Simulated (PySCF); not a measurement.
Computed IR spectrum (relative IR intensity) of a molecule C3H4N2. Geometry optimised at PBE-D3(BJ)/def2-SVP. Other conformers were not sampled. Calculation: PBE-D3(BJ)/def2-SVP in PySCF 2.14.0. No scaling factor is applied to the harmonic values.

```
ν (cm⁻¹)  relative intensity
--------  ------------------
563                       59
685                       30
724                       93
811                       16
866                      3.1
891                       11
911                      5.3
1017                      13
1024                      51
1122                      18
1173                     3.4
1247                     6.2
1353                     2.5
1409                      14
1449                     5.0
1526                     6.8
3173                     3.6
3564                     100
```

Question: Which structure fits?
(A) c1c[nH]cn1
(B) C/N=C\C#N
(C) C/C=N/C#N
(D) c1cn[nH]c1

Answer: D, c1cn[nH]c1
